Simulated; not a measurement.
A structure drawn as `N[SiH2]C(F)S`, with this starting geometry:

```xyz
11

N     1.274   -0.143   -1.009
Si    0.625   -0.007    0.576
C    -1.218    0.000    0.621
F    -1.706   -1.165   -0.048
S    -1.900    1.398   -0.351
H     1.094   -1.006   -1.404
H     2.333   -0.132   -0.910
H     1.194    1.222    1.148
H     1.208   -1.202    1.284
H    -1.616    0.004    1.605
H    -1.288    1.032   -1.511
```

The species carries charge 0 and has multiplicity 1.

Task: Does it keep its bonds when the program relaxes it at PBE-D4/def2-SVP and then PBE0-D4/def2-TZVP?

Result: Yes, every drawn bond is still there and no new one forms.

Task: Give the relaxed structure. (Estimate.)

Result: the program gave:
Z-matrix (Å, degrees):
```
Si
C 1 1.902
N 1 1.714 2 110.8
H 1 1.484 2 107.7 3 118.3
H 1 1.487 2 106.7 3 -122.0
S 2 1.785 1 111.3 3 -47.4
F 2 1.397 1 109.5 3 77.0
H 2 1.095 1 111.3 3 -164.8
H 3 1.006 1 122.0 2 -86.7
H 3 1.005 1 121.2 2 119.6
H 6 1.348 2 95.9 1 39.0
```
All modes are real.

Atoms count as bonded under 1.1 times the sum of their covalent radii (H–H under 0.85 Å, pairs among N, O and F under 1.55 Å), and a drawn bond as lost past 1.3 times.

Wall times of runs on this molecule (11 atoms): PBE0-D4/def2-SVP single point, 0.7 s; PBE0-D4/def2-TZVP relaxation, 34 s; PBE0-D4/def2-TZVP vibrational analysis, 88 s. They ran on 4 threads of Intel Xeon 6975P-C. The hosts were shared, so the times are rough. The program was a development build.
